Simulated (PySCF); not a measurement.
PySCF input file for C₆H₅, SMILES [c]1ccccc1 (connectivity only; charge and spin as stated), charge +1, multiplicity 1, ωB97X/def2-TZVP. Geometry optimised at B3LYP-D3(BJ)/def2-SVP. The spin state was assumed, not searched. The isomer is the one that the SMILES or the coordinates give; other isomers of the formula were not compared.

```python
import numpy as np
from pyscf import gto, scf, dft, lo
from pyscf.data import radii
from pyscf.prop.polarizability import rks as pol

mol = gto.M(
    atom='''
    C     0.00000000    0.00000000    1.19760922
    C    -0.00000000    1.27450355    0.82052452
    C     0.00000000    1.21650870   -0.61459767
    C    -0.00000000    0.00000000   -1.30076149
    C     0.00000000   -1.21650870   -0.61459767
    C    -0.00000000   -1.27450355    0.82052452
    H     0.00000000    2.20057244    1.39889462
    H    -0.00000000    2.18368461   -1.12878934
    H    -0.00000000    0.00000000   -2.39241911
    H    -0.00000000   -2.18368461   -1.12878934
    H     0.00000000   -2.20057244    1.39889462
    ''',
    basis='def2-TZVP',
    charge=1,
    spin=0,
    symmetry=True,
    max_memory=1600,
    verbose=4,
)
mf = dft.RKS(mol, xc='wb97x').density_fit(auxbasis='def2-universal-jkfit')
mf.grids.level = 3
mf.conv_tol = 1e-10
mf.max_cycle = 100
mf.kernel()
mf.analyze()

# [left out here: the lines that compute and print the populations, bond orders and multipoles]
```

Output:

```
[...]
MO #180 (B2 #55), energy= 3.66110970335451 occ= 0
MO #181 (A1 #69), energy= 3.71039651371764 occ= 0
MO #182 (A2 #25), energy= 3.7209463981637 occ= 0
MO #183 (B1 #34), energy= 3.82279080220519 occ= 0
MO #184 (B2 #56), energy= 3.85719925168783 occ= 0
MO #185 (A1 #70), energy= 3.88602480541483 occ= 0
MO #186 (A1 #71), energy= 3.89813405693813 occ= 0
MO #187 (B2 #57), energy= 3.92433461503522 occ= 0
MO #188 (A1 #72), energy= 3.94157871327282 occ= 0
MO #189 (A2 #26), energy= 3.99379021210844 occ= 0
MO #190 (B2 #58), energy= 3.998451452994 occ= 0
MO #191 (B1 #35), energy= 4.00038356020708 occ= 0
MO #192 (A1 #73), energy= 4.08154162099364 occ= 0
MO #193 (A2 #27), energy= 4.22110718650447 occ= 0
MO #194 (B2 #59), energy= 4.27637339893965 occ= 0
MO #195 (B1 #36), energy= 4.31657718099181 occ= 0
MO #196 (A1 #74), energy= 4.3979948891797 occ= 0
MO #197 (A2 #28), energy= 4.40425884787339 occ= 0
MO #198 (A1 #75), energy= 4.47620414352853 occ= 0
MO #199 (B2 #60), energy= 4.52197235596016 occ= 0
MO #200 (B1 #37), energy= 4.57498020261469 occ= 0
MO #201 (B2 #61), energy= 4.63770028170665 occ= 0
MO #202 (A1 #76), energy= 4.673876690417 occ= 0
MO #203 (A1 #77), energy= 4.82296611776401 occ= 0
MO #204 (B2 #62), energy= 4.82640881974556 occ= 0
MO #205 (A1 #78), energy= 4.88633791115081 occ= 0
MO #206 (B2 #63), energy= 5.05883928490537 occ= 0
MO #207 (A1 #79), energy= 5.07522194021397 occ= 0
MO #208 (B2 #64), energy= 5.10798619796404 occ= 0
MO #209 (A1 #80), energy= 5.13166603521153 occ= 0
MO #210 (B2 #65), energy= 5.27117568550636 occ= 0
MO #211 (A1 #81), energy= 22.1125292788345 occ= 0
MO #212 (A1 #82), energy= 22.2816503184772 occ= 0
MO #213 (B2 #66), energy= 22.291475542738 occ= 0
MO #214 (B2 #67), energy= 22.4537517072958 occ= 0
MO #215 (A1 #83), energy= 22.5794213143147 occ= 0
MO #216 (A1 #84), energy= 22.7137687881312 occ= 0
 ** Mulliken pop on meta-lowdin orthogonal AOs  **
 ** Mulliken pop  **
pop of  0 C 1s            1.99992
pop of  0 C 2s            1.02323
pop of  0 C 3s            0.00542
pop of  0 C 4s            0.00051
pop of  0 C 5s            0.00016
pop of  0 C 2px           1.12256
pop of  0 C 2py           1.10595
pop of  0 C 2pz           0.31994
pop of  0 C 3px           0.00219
pop of  0 C 3py           0.00730
pop of  0 C 3pz           0.00464
pop of  0 C 4px           0.00024
pop of  0 C 4py           0.00068
pop of  0 C 4pz           0.00031
pop of  0 C 3dxy          0.00179
pop of  0 C 3dyz          0.00185
pop of  0 C 3dz^2         0.00046
pop of  0 C 3dxz          0.00113
pop of  0 C 3dx2-y2       0.00307
pop of  0 C 4dxy          0.00015
pop of  0 C 4dyz          0.00041
pop of  0 C 4dz^2         0.00017
pop of  0 C 4dxz          0.00011
pop of  0 C 4dx2-y2       0.00036
pop of  0 C 4f-3          0.00175
pop of  0 C 4f-2          0.00003
pop of  0 C 4f-1          0.00067
pop of  0 C 4f+0          0.00007
pop of  0 C 4f+1          0.00004
pop of  0 C 4f+2          0.00047
pop of  0 C 4f+3          0.00103
pop of  1 C 1s            1.99991
pop of  1 C 2s            0.97152
pop of  1 C 3s            0.00444
pop of  1 C 4s            0.00095
pop of  1 C 5s            0.00017
pop of  1 C 2px           1.00150
pop of  1 C 2py           1.08371
pop of  1 C 2pz           1.02427
pop of  1 C 3px           0.00194
pop of  1 C 3py           0.00592
pop of  1 C 3pz           0.00634
pop of  1 C 4px           0.00017
pop of  1 C 4py           0.00136
pop of  1 C 4pz           0.00068
pop of  1 C 3dxy          0.00113
pop of  1 C 3dyz          0.00143
pop of  1 C 3dz^2         0.00177
pop of  1 C 3dxz          0.00081
pop of  1 C 3dx2-y2       0.00323
pop of  1 C 4dxy          0.00011
pop of  1 C 4dyz          0.00050
pop of  1 C 4dz^2         0.00007
pop of  1 C 4dxz          0.00004
pop of  1 C 4dx2-y2       0.00010
pop of  1 C 4f-3          0.00101
pop of  1 C 4f-2          0.00003
pop of  1 C 4f-1          0.00011
pop of  1 C 4f+0          0.00064
pop of  1 C 4f+1          0.00015
pop of  1 C 4f+2          0.00093
pop of  1 C 4f+3          0.00042
pop of  2 C 1s            1.99991
pop of  2 C 2s            0.99221
pop of  2 C 3s            0.00385
pop of  2 C 4s            0.00054
pop of  2 C 5s            0.00009
pop of  2 C 2px           0.94772
pop of  2 C 2py           1.11722
pop of  2 C 2pz           0.94624
pop of  2 C 3px           0.00109
pop of  2 C 3py           0.00474
pop of  2 C 3pz           0.00610
pop of  2 C 4px           0.00016
pop of  2 C 4py           0.00084
pop of  2 C 4pz           0.00050
pop of  2 C 3dxy          0.00082
pop of  2 C 3dyz          0.00101
pop of  2 C 3dz^2         0.00232
pop of  2 C 3dxz          0.00087
pop of  2 C 3dx2-y2       0.00245
pop of  2 C 4dxy          0.00003
pop of  2 C 4dyz          0.00071
pop of  2 C 4dz^2         0.00029
pop of  2 C 4dxz          0.00007
pop of  2 C 4dx2-y2       0.00021
pop of  2 C 4f-3          0.00065
pop of  2 C 4f-2          0.00001
pop of  2 C 4f-1          0.00012
pop of  2 C 4f+0          0.00069
pop of  2 C 4f+1          0.00017
pop of  2 C 4f+2          0.00068
pop of  2 C 4f+3          0.00025
pop of  3 C 1s            1.99991
pop of  3 C 2s            0.97502
pop of  3 C 3s            0.00372
pop of  3 C 4s            0.00067
pop of  3 C 5s            0.00012
pop of  3 C 2px           0.95269
pop of  3 C 2py           1.00240
pop of  3 C 2pz           1.12995
pop of  3 C 3px           0.00084
pop of  3 C 3py           0.00662
pop of  3 C 3pz           0.00408
pop of  3 C 4px           0.00009
pop of  3 C 4py           0.00064
pop of  3 C 4pz           0.00077
pop of  3 C 3dxy          0.00038
pop of  3 C 3dyz          0.00256
pop of  3 C 3dz^2         0.00121
pop of  3 C 3dxz          0.00098
pop of  3 C 3dx2-y2       0.00186
pop of  3 C 4dxy          0.00010
pop of  3 C 4dyz          0.00019
pop of  3 C 4dz^2         0.00060
pop of  3 C 4dxz          0.00001
pop of  3 C 4dx2-y2       0.00030
pop of  3 C 4f-3          0.00048
pop of  3 C 4f-2          0.00000
pop of  3 C 4f-1          0.00005
pop of  3 C 4f+0          0.00094
pop of  3 C 4f+1          0.00013
pop of  3 C 4f+2          0.00070
pop of  3 C 4f+3          0.00027
pop of  4 C 1s            1.99991
pop of  4 C 2s            0.99221
pop of  4 C 3s            0.00385
pop of  4 C 4s            0.00054
pop of  4 C 5s            0.00009
pop of  4 C 2px           0.94772
pop of  4 C 2py           1.11722
pop of  4 C 2pz           0.94624
pop of  4 C 3px           0.00109
pop of  4 C 3py           0.00474
pop of  4 C 3pz           0.00610
pop of  4 C 4px           0.00016
pop of  4 C 4py           0.00084
pop of  4 C 4pz           0.00050
pop of  4 C 3dxy          0.00082
pop of  4 C 3dyz          0.00101
pop of  4 C 3dz^2         0.00232
pop of  4 C 3dxz          0.00087
pop of  4 C 3dx2-y2       0.00245
pop of  4 C 4dxy          0.00003
pop of  4 C 4dyz          0.00071
pop of  4 C 4dz^2         0.00029
pop of  4 C 4dxz          0.00007
pop of  4 C 4dx2-y2       0.00021
pop of  4 C 4f-3          0.00065
pop of  4 C 4f-2          0.00001
pop of  4 C 4f-1          0.00012
pop of  4 C 4f+0          0.00069
pop of  4 C 4f+1          0.00017
pop of  4 C 4f+2          0.00068
pop of  4 C 4f+3          0.00025
pop of  5 C 1s            1.99991
pop of  5 C 2s            0.97152
pop of  5 C 3s            0.00444
pop of  5 C 4s            0.00095
pop of  5 C 5s            0.00017
pop of  5 C 2px           1.00150
pop of  5 C 2py           1.08371
pop of  5 C 2pz           1.02427
pop of  5 C 3px           0.00194
pop of  5 C 3py           0.00592
pop of  5 C 3pz           0.00634
pop of  5 C 4px           0.00017
pop of  5 C 4py           0.00136
pop of  5 C 4pz           0.00068
pop of  5 C 3dxy          0.00113
pop of  5 C 3dyz          0.00143
pop of  5 C 3dz^2         0.00177
pop of  5 C 3dxz          0.00081
pop of  5 C 3dx2-y2       0.00323
pop of  5 C 4dxy          0.00011
pop of  5 C 4dyz          0.00050
pop of  5 C 4dz^2         0.00007
pop of  5 C 4dxz          0.00004
pop of  5 C 4dx2-y2       0.00010
pop of  5 C 4f-3          0.00101
pop of  5 C 4f-2          0.00003
pop of  5 C 4f-1          0.00011
pop of  5 C 4f+0          0.00064
pop of  5 C 4f+1          0.00015
pop of  5 C 4f+2          0.00093
pop of  5 C 4f+3          0.00042
pop of  6 H 1s            0.76355
pop of  6 H 2s            0.00855
pop of  6 H 3s            0.00421
pop of  6 H 2px           0.00004
pop of  6 H 2py           0.00076
pop of  6 H 2pz           0.00028
pop of  7 H 1s            0.80336
pop of  7 H 2s            0.00748
pop of  7 H 3s            0.00352
pop of  7 H 2px           0.00006
pop of  7 H 2py           0.00069
pop of  7 H 2pz           0.00031
pop of  8 H 1s            0.81191
pop of  8 H 2s            0.00724
pop of  8 H 3s            0.00341
pop of  8 H 2px           0.00005
pop of  8 H 2py           0.00011
pop of  8 H 2pz           0.00088
pop of  9 H 1s            0.80336
pop of  9 H 2s            0.00748
pop of  9 H 3s            0.00352
pop of  9 H 2px           0.00006
pop of  9 H 2py           0.00069
pop of  9 H 2pz           0.00031
pop of  10 H 1s           0.76355
pop of  10 H 2s           0.00855
pop of  10 H 3s           0.00421
pop of  10 H 2px          0.00004
pop of  10 H 2py          0.00076
pop of  10 H 2pz          0.00028
 [note: PySCF takes these on meta-Lowdin orbitals]
 ** Mulliken atomic charges  **
charge of    0C =      0.39339
charge of    1C =     -0.11537
charge of    2C =     -0.03256
charge of    3C =     -0.08829
charge of    4C =     -0.03256
charge of    5C =     -0.11537
charge of    6H =      0.22261
charge of    7H =      0.18457
charge of    8H =      0.17639
charge of    9H =      0.18457
charge of   10H =      0.22261

WARN: System has nonzero charge 1; the dipole moment is origin-dependent.
Location of origin: [0. 0. 0.]

Dipole moment(X, Y, Z, Debye):  0.00000, -0.00000,  1.40041
Mulliken charges [ 0.4055 -0.2101  0.0483 -0.269   0.0483 -0.2101  0.2616  0.2253  0.2133
  0.2253  0.2616] spin [0. 0. 0. 0. 0. 0. 0. 0. 0. 0. 0.]
lowdin charges [ 0.2628 -0.032  -0.0318 -0.0865 -0.0318 -0.032   0.2002  0.1854  0.1801
  0.1854  0.2002] spin [0. 0. 0. 0. 0. 0. 0. 0. 0. 0. 0.]
meta_lowdin charges [ 0.3934 -0.1154 -0.0326 -0.0883 -0.0326 -0.1154  0.2226  0.1846  0.1764
  0.1846  0.2226] spin [0. 0. 0. 0. 0. 0. 0. 0. 0. 0. 0.]
IAO charges [ 0.4017 -0.1542 -0.066  -0.1223 -0.066  -0.1542  0.2569  0.2182  0.2109
  0.2182  0.2569] spin [0. 0. 0. 0. 0. 0. 0. 0. 0. 0. 0.]
bond order C1-C2: Mayer 1.559, Wiberg (Lowdin) 1.729
bond order C1-C3: Mayer 0.062, Wiberg (Lowdin) 0.386
bond order C2-C3: Mayer 1.251, Wiberg (Lowdin) 1.416
bond order C1-C4: Mayer 0.038, Wiberg (Lowdin) 0.146
bond order C2-C4: Mayer 0.119, Wiberg (Lowdin) 0.216
bond order C3-C4: Mayer 1.443, Wiberg (Lowdin) 1.579
bond order C1-C5: Mayer 0.062, Wiberg (Lowdin) 0.386
bond order C2-C5: Mayer 0.071, Wiberg (Lowdin) 0.122
bond order C3-C5: Mayer 0.005, Wiberg (Lowdin) 0.257
bond order C4-C5: Mayer 1.443, Wiberg (Lowdin) 1.579
bond order C1-C6: Mayer 1.559, Wiberg (Lowdin) 1.729
bond order C2-C6: Mayer 0.103, Wiberg (Lowdin) 0.226
bond order C3-C6: Mayer 0.071, Wiberg (Lowdin) 0.122
bond order C4-C6: Mayer 0.119, Wiberg (Lowdin) 0.216
bond order C5-C6: Mayer 1.251, Wiberg (Lowdin) 1.416
bond order C1-H7: Mayer 0.022, Wiberg (Lowdin) 0.108
bond order C2-H7: Mayer 0.897, Wiberg (Lowdin) 0.800
bond order C3-H8: Mayer 0.920, Wiberg (Lowdin) 0.804
bond order C4-H9: Mayer 0.923, Wiberg (Lowdin) 0.810
bond order C5-H10: Mayer 0.920, Wiberg (Lowdin) 0.804
bond order C1-H11: Mayer 0.022, Wiberg (Lowdin) 0.108
bond order C6-H11: Mayer 0.897, Wiberg (Lowdin) 0.800
dipole / D [0.     0.     1.4004] traceless quadrupole (Buckingham) / D A [[-17.7582   0.       0.    ]
 [  0.      11.8974   0.    ]
 [  0.       0.       5.8608]]
ESP charges [ 0.7662 -0.5407  0.1595 -0.3663  0.1595 -0.5407  0.3615  0.1946  0.2504
  0.1946  0.3615]
Isotropic polarizability 56.8606245787
Polarizability anisotropy 36.9107742266
```

Self-consistency was reached.

Cost: around 2.2 core-minutes (rough).
